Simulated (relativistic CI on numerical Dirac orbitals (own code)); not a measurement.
Method of calculation: Dirac-Coulomb-Breit CI, orbitals from a KLI potential per configuration, model QED (radiative potential, 1s self-energy scaled to tabulated hydrogen-like ionisation energies), unscaled Slater integrals (own radial code, finite nucleus).

Configuration list (outside the closed core [Ne]): 3s2, 3s 3p, 3p2, 3s 3d, 3d2, 3p 3d, 3p 4s, 3s 4s, 3d 4s, 3s 4p, 3s 4d, 3s 4f, 3s 5s, 3s 5p, 4s2, 3s 5d, 3s 5f, 3s 5g, 3s 6s, 3s 6p, 3s 6d. Levels of other configurations are missing.

At this charge energies of transitions that change n are usually good to better than 1 %, and those within a shell (Δn = 0) to a few per cent.

Outline of the computed level scheme of Fm LXXXIX. Lowest level of each configuration: 3s2 1S_0 at 0.00 eV; 3s 3p 3P°_0 at 233.93 eV; 3p2 3P_0 at 552.39 eV; 3s 3d 3D_1 at 2186.71 eV; 3p 3d 3F°_2 at 2435.29 eV; 3d2 3F_2 at 4394.94 eV; 3s 4s 3S_1 at 6879.79 eV; 3s 4p 3P°_0 at 6999.74 eV; 3p 4s 3P°_0 at 7154.42 eV.

Some strong electric-dipole decays among the lowest 43 levels: 3s 4s 1S_0 → 3s 3p 1P°_1 (2.6e+14 s⁻¹); 3p 4s 3P°_0 → 3p2 3P_1 (2.5e+14 s⁻¹); 3s 4s 3S_1 → 3s 3p 3P°_2 (2.2e+14 s⁻¹); 3s 4p 3P°_1 → 3s2 1S_0 (1.9e+14 s⁻¹); 3p 4s 3P°_1 → 3p2 1D_2 (1.3e+14 s⁻¹); 3s 4p 1P°_1 → 3s2 1S_0 (1.1e+14 s⁻¹); 3p2 1S_0 → 3s 3p 1P°_1 (7.5e+13 s⁻¹); 3p 4s 3P°_1 → 3s 3d 3D_2 (7.5e+13 s⁻¹).

LS names give the leading component of a level, which can be under half, so a name can repeat, a term be missing and a line seem to break the LS rules.

Timing: the run behind this took 1.9 s of wall time on one thread (processor not recorded).
